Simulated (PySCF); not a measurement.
**NMR parameters of cis-Ti(OMe2)2F4**

cis-Ti(OMe2)2F4, C4H12F4O2Ti, point group C2.

Cartesian coordinates in Å; atom numbers follow the order of the lines, from 1:
```xyz
23

Ti   -0.9975    0.0129   -1.2115
O    -1.0796   -0.0065    1.0459
C    -1.9616   -0.9247    1.6576
C    -0.7800    1.1159    1.8454
H    -2.0610   -1.7783    0.9787
H    -2.9487   -0.4620    1.8268
H    -1.5446   -1.2653    2.6204
H    -1.6956    1.6853    2.0804
H    -0.3024    0.7897    2.7850
H    -0.1012    1.7538    1.2718
F    -0.6411    0.0218   -2.9177
O     1.2299    0.0091   -0.8382
C     2.0092    0.9275   -1.5764
C     1.9414   -1.1359   -0.4231
H     1.3755    1.7973   -1.7795
H     2.3453    0.4774   -2.5257
H     2.8865    1.2386   -0.9845
H     2.3244   -1.6966   -1.2929
H     2.7869   -0.8377    0.2199
H     1.2445   -1.7715    0.1311
F    -2.7397    0.0195   -1.2024
F    -0.6850    1.7450   -0.8749
F    -0.7485   -1.7254   -0.8579
```

GIAO calculations in PySCF 2.14.0 with density-fitted response routines on the PBE0-D3(BJ)/def2-SVP structure: isolated species, non-relativistic, equivalent atoms averaged; basis pcSseg-1 (pcSseg-2 on Ti).

Q: Give the isotropic shieldings (ppm) with B3LYP, PBE, PBE0.

A: 
```csv
atoms,environment,B3LYP,PBE,PBE0
Ti1,"Ti bonded to 4 F, 2 O",73,-45,117
F11/F21,fluorine bonded to Ti,-147.2,-160.8,-133.8
F22/F23,fluorine bonded to Ti,-61.6,-84.8,-46.9
O2/O12,"oxygen bonded to 2 C, Ti",294.2,285.4,303.3
C3/C4/C13/C14,"carbon bonded to O, 3 H",116.4,116.1,122.4
H5/H6/H7/H8/H9/H10/H15/H16/H17/H18/H19/H20,hydrogen on a carbon bonded to O,27.77,27.54,27.68
HOMO–LUMO gap (eV),–,6.14,4.10,6.71
```

Q: And the chemical shifts, against references computed in the same way?

A: 
| atoms | nucleus, reference | B3LYP | PBE | PBE0 |
| --- | --- | --- | --- | --- |
| Ti1 | ⁴⁹Ti, TiCl4 | -1074 | -942 | -1058 |
| F11/F21 | ¹⁹F, CFCl3 | 319.1 | 305.5 | 311.1 |
| F22/F23 | ¹⁹F, CFCl3 | 233.5 | 229.5 | 224.1 |
| O2/O12 | ¹⁷O, H2O | 39.8 | 49.2 | 31.2 |
| C3/C4/C13/C14 | ¹³C, TMS | 62.8 | 63.9 | 62.0 |
| H5/H6/H7/H8/H9/H10/H15/H16/H17/H18/H19/H20 | ¹H, TMS | 3.62 | 3.65 | 3.59 |

Q: Which part of the shielding of Ti1 depends on the functional?

A: Diamagnetic: B3LYP 1610, PBE 1613, PBE0 1610 ppm; paramagnetic: B3LYP -1538, PBE -1658, PBE0 -1493 ppm. The diamagnetic part, set mainly by inner electrons, hardly moves; the paramagnetic part goes with low-lying magnetically allowed excitations and carries the spread.

The averaged H atoms aren't alike in the static structure (σ from 27 to 28 ppm); the average presumes fast exchange among these sites. Unscaled 19F shifts against computed CFCl3 carry errors that often reach 10 to 50 ppm. Experimental scales use liquid or dissolved standards, which lie at an offset from isolated H2O (liquid H2O: subtract about 36 ppm).

Wall time of the runs with 23 atoms in the input: B3LYP/pcSseg-1 Ti:pcSseg-2 NMR shielding, 69 s; PBE/pcSseg-1 Ti:pcSseg-2 NMR shielding, 98 s; PBE0/pcSseg-1 Ti:pcSseg-2 NMR shielding, 1.7 min. They ran on 2 threads of Intel Xeon Platinum 8259CL. This isn't a like-for-like benchmark. The hosts were shared with other jobs.
